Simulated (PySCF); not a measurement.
# How the method moves the HOMO and LUMO of `C[Si]1(P)CC1`

C3H9PSi.
Z-matrix (Å and degrees, PBE0-D3(BJ)/def2-SVP geometry), rows numbered from 1:
```
C 
Si  1  1.8722
P   2  2.2426  1  119.68
C   2  1.8618  1  119.74  3  -152.14
C   4  1.5403  2   65.59  1  -104.60
H   1  1.1008  2  111.16  3    58.81
H   1  1.1009  2  109.69  3   178.66
H   1  1.1006  2  110.94  3   -61.60
H   3  1.4305  2   94.95  1   -47.64
H   3  1.4305  2   94.87  1    46.12
H   4  1.0955  2  119.55  5  -107.94
H   4  1.0963  2  118.87  5   108.05
H   5  1.0963  2  118.65  4  -107.89
H   5  1.0954  2  119.81  4   107.89
```

Basis pcSseg-1 throughout (PySCF), one geometry. The structure is a single PBE0-D3(BJ)/def2-SVP conformer in the gas phase; no vibrational or solvent corrections.

Problem. How do the orbital energies, the gap and the dipole change with the method?

Solution. 
| method | kind | HOMO (eV) | LUMO (eV) | gap (eV) | μ (D) | SCF cycles |
| --- | --- | --- | --- | --- | --- | --- |
| BLYP | GGA | -5.41 | -0.24 | 5.17 | 1.50 | 14 |
| B97-D | GGA | -5.52 | -0.29 | 5.23 | 1.56 | 14 |
| OPBE | GGA | -5.57 | -0.29 | 5.28 | 1.68 | 14 |
| PBE | GGA | -5.58 | -0.37 | 5.20 | 1.59 | 14 |
| KT2 | GGA | -5.63 | -0.43 | 5.20 | 1.52 | 14 |
| KT3 | GGA | -5.64 | -0.41 | 5.23 | 1.50 | 14 |
| LDA | LDA | -5.68 | -0.48 | 5.20 | 1.66 | 15 |
| BP86 | GGA | -5.68 | -0.46 | 5.22 | 1.61 | 13 |
| B97-2 | global hybrid | -6.46 | 0.44 | 6.90 | 1.64 | 12 |
| B3LYP | global hybrid | -6.48 | 0.29 | 6.77 | 1.56 | 13 |
| PBE0 | global hybrid | -6.70 | 0.49 | 7.19 | 1.66 | 12 |
| mPW1PW91 | global hybrid | -6.73 | 0.47 | 7.21 | 1.66 | 12 |
| BHandHLYP | global hybrid | -7.70 | 1.44 | 9.14 | 1.63 | 12 |
| CAM-B3LYP | range-separated hybrid | -7.98 | 1.59 | 9.57 | 1.63 | 12 |
| wB97X-D | range-separated hybrid | -8.55 | 2.21 | 10.76 | 1.71 | 13 |
| HF | Hartree–Fock | -9.25 | 3.62 | 12.87 | 1.73 | 10 |
| LC-wPBE | range-separated hybrid | -9.34 | 2.69 | 12.03 | 1.79 | 12 |

The HOMO spans 3.93 eV, from BLYP down to LC-wPBE, and the gap runs from 5.17 eV (BLYP) to 12.87 eV (HF). Over the methods BLYP (0 %), B97-D (0 %), OPBE (0 %), PBE (0 %), KT2 (0 %), KT3 (0 %), LDA (0 %), BP86 (0 %), B97-2 (21 %), B3LYP (20 %), PBE0 (25 %), mPW1PW91 (25 %), BHandHLYP (50 %), HF (100 %), a straight line through the gap against the share of exact exchange rises by 0.77 eV for each 10 % (correlation coefficient 1.000). The dipole ranges from 1.50 D (BLYP) to 1.79 D (LC-wPBE). This basis has no diffuse functions.

Cost: 17 timed runs behind this (inputs of 14 atoms) took 5.6 to 21 s of wall time each (median 15 s), on one thread of Arm Neoverse V1 or Intel Xeon Platinum 8488C. Among them: HF/pcSseg-1 NMR shielding, 5.6 s; BHandHLYP/pcSseg-1 NMR shielding, 11 s; LDA/pcSseg-1 NMR shielding, 14 s; PBE/pcSseg-1 NMR shielding, 17 s; OPBE/pcSseg-1 NMR shielding, 17 s; LC-wPBE/pcSseg-1 NMR shielding, 21 s. This isn't a like-for-like benchmark. The hosts were shared with other jobs, which can slow a run.
